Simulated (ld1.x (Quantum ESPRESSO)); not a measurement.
Values are calculated unless marked as measured or tabulated.
Hardness and transferability of assorted potentials

Generated with ld1.x 7.5 (TM, RRKJ, ultrasoft, PAW), atompaw 4.2 or ONCVPSP 4.0.1. The cutoff is in Ry: for ld1.x and atompaw files where the sum of valence levels is converged to 10 mRy in a Bessel basis, for ONCV files where the hardest occupied wave has 1 mHa per electron of residual kinetic energy. The error is the largest all-electron minus pseudo excitation energy over each file’s own four to seven test configurations (ionisations up to +4, promotions, holes and added fractions of an electron), all of which were solved. The labels leave out finer settings (local radius, basis sizes, second energies), which also bear on the numbers. Spin-polarised tests are not counted. The rows are a selection from randomly drawn settings: files with unsolved tests, undetermined cutoffs or missed reference levels are left out.

A true bound ghost makes a file unfit for plane-wave use even where its test errors are small: the radial tests pick states by their node count and pass the ghost by.

| element | potential | cutoff (Ry) | largest error (meV) | bound ghosts |
| --- | --- | --- | --- | --- |
| C | TM, BP86, non-relativistic, rc 0.85/1.95/1.65 (spd), local d, core correction yes, reference 2s2 2p2 | 80 | +482 | none |
| O | RRKJ, PBE, scalar-relativistic, rc 0.95/1.30 (sp), local s, core correction yes, reference 2s2 2p4 | 80 | +1800 | none |
| Co | TM semilocal, LDA (PZ), scalar-relativistic, rc 2.20/1.00/1.60 (spd), local s, core correction yes, reference 3p6 3d7 4s0 4p0 | 110 | -607 | none |
| Ba | RRKJ, PBEsol, fully relativistic, rc 2.05/2.85/2.70 (spd), local s, core correction no, reference 5s2 5p6 5d0 6s0 6p0 | 30 | +651 | p1/2 |
| At | TM, LDA (PZ), fully relativistic, rc 1.30/2.15/1.45 (spd), local s, core correction yes, reference 5d10 6s1.5 6p5.5 | 140 | -18 | p1/2 |

(1) Fill in the row for Fe: ultrasoft, LDA (PZ), scalar-relativistic, rc 1.14/1.18/1.18 (spd), local smoothed, core correction yes, reference 3s2 3p6 3d6 4s2 4p0.

(2) Fill in the row for K: TM, PBE, scalar-relativistic, rc 4.05/4.20/3.50 (spd), local s, core correction yes, reference 4s0.75 4p0.25.

(3) Fill in the row for Bi: TM semilocal, PBE, scalar-relativistic, rc 1.85/2.10 (sp), local p, core correction yes, reference 6s1 6p4.

Answers

(1) cutoff 90 Ry, largest error -7.6 meV, bound ghosts: none.

(2) cutoff 6 Ry, largest error +4.5 meV, bound ghosts: none.

(3) cutoff 25 Ry, largest error -593 meV, bound ghosts: none.

Cost: 8 timed runs behind this took 0.55 to 3.6 s of wall time each (median 1.5 s), on one thread (processor not recorded).
